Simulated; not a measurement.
Values are calculated unless marked as measured or tabulated.
Species: the astatine ion At2+. Configuration: [Xe] 4f14 5d9 6s2 6p3 5f1 (not the ground configuration). Code: a radial shooting solver on a logarithmic mesh with Libxc functionals. Model: scalar-relativistic Kohn-Sham, LDA (Slater exchange, Perdew-Zunger correlation), spin-polarised, spherical densities, finite nucleus; open shells are filled with parallel spins first (spin-orbit coupling, left out, can overturn this in heavy ions); Fermi nuclear charge, rms radius 5.5391 fm.

X-ray form factor f0, the Fourier transform of the density (f0(0) = 83):

sin(theta)/lambda (1/angstrom),f0 (electrons)
0.05,81.914
0.1,79.091
0.15,75.346
0.2,71.314
0.25,67.351
0.3,63.612
0.4,56.888
0.5,51.054
0.6,46.010
0.8,37.954
1,31.801
1.25,25.755
1.5,21.199
2,15.844

Cost: the run behind this took 0.29 s of wall time on one thread (processor not recorded).
